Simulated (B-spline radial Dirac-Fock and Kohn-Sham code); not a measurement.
## Scattering functions of V¹⁰⁺

System: V¹⁰⁺, configuration [Ne] 3s2 3p1.

The computed values come from an atomic code on a B-spline grid: Dirac-Fock densities. f₀ is the Fourier transform of the spherical electron density, S the Waller-Hartree incoherent function, and s = sin θ/λ. The electron scattering factor follows from the Mott-Bethe formula f_e = 0.023934 Å⁻¹·(Z − f₀)/s².

```
s (Å⁻¹)      f₀       S  f_e (Å)
      0  13.000   0.000        –
   0.08  12.855   0.213   37.940
   0.09  12.817   0.268   30.090
   0.11  12.728   0.394   20.317
   0.13  12.624   0.540   14.694
   0.15  12.505   0.703   11.163
   0.17  12.373   0.882    8.801
    0.2  12.151   1.173    6.492
   0.24  11.818   1.587    4.646
   0.28  11.453   2.015    3.525
   0.32  11.067   2.438    2.789
   0.38  10.469   3.038    2.077
   0.44   9.874   3.580    1.623
   0.52   9.121   4.208    1.228
   0.61   8.361   4.814    0.942
   0.71   7.632   5.414    0.730
   0.83   6.894   6.088    0.560
   0.97   6.155   6.833    0.428
   1.14   5.353   7.668    0.325
   1.33   4.532   8.492    0.250
   1.56   3.659   9.321    0.190
   1.83   2.846  10.068    0.144
   2.14   2.195  10.674    0.109
```

f₀ starts at the number of electrons, 13, and has fallen to half at s ≈ 0.90 Å⁻¹. The sum of ⟨r²⟩ over the electrons is 3.122 bohr². For an ion f_e diverges as s goes to zero, because of the net charge.
